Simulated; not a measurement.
The numbers below are computed, except where a source is named.
Q: These are the eigenvalues of the occupied orbitals of an atom or ion with whole-number occupations (hartree). Code: a radial shooting solver on a logarithmic mesh with Libxc functionals. Model: scalar-relativistic Kohn-Sham, PBEsol, spin-polarised, spherical densities, finite nucleus; Fermi nuclear charge, rms radius of each element as measured or else 0.836 A^(1/3) + 0.57 fm.

orbital  eigenvalue
1s down   -3930.509
1s up     -3930.509
2s up     -725.7105
2s down   -725.7101
2p up     -609.8959
2p down   -609.8956
3s up     -180.9738
3s down   -180.9737
3p up     -148.5213
3p down   -148.5212
3d up     -118.8097
3d down   -118.8094
4s up     -44.94875
4s down   -44.94845
4p up     -34.32747
4p down   -34.32718
4d up     -23.11771
4d down   -23.11736
4f up     -11.05457
4f down   -11.05419
5s up      -9.64358
5s down    -9.64246
5p up      -6.43377
5p down    -6.43273
5d up      -2.94370
5d down    -2.94275
6s up      -1.49310
6s down    -1.48789
6p up      -0.74454
6p down    -0.73399
7s up      -0.15225
7s down    -0.13745
6d up      -0.09064

Which element is it, and in what charge state? The configuration may be excited. Open shells, if any, are filled with parallel spins first.

A: Z = 89, actinium, charge 0: Ac in [Rn] 6d1 7s2. The list shows which subshells hold electrons but not how many an open one holds; the 1s level, -3930.5 hartree, gives Z - s = 88.7 by -(Z - s)^2/2, which with screening and relativity narrows Z to a few neighbours, and the depths of the outer levels then fix element, charge and occupations together.

Run time: the run behind this took 0.28 s of wall time on one thread (processor not recorded).
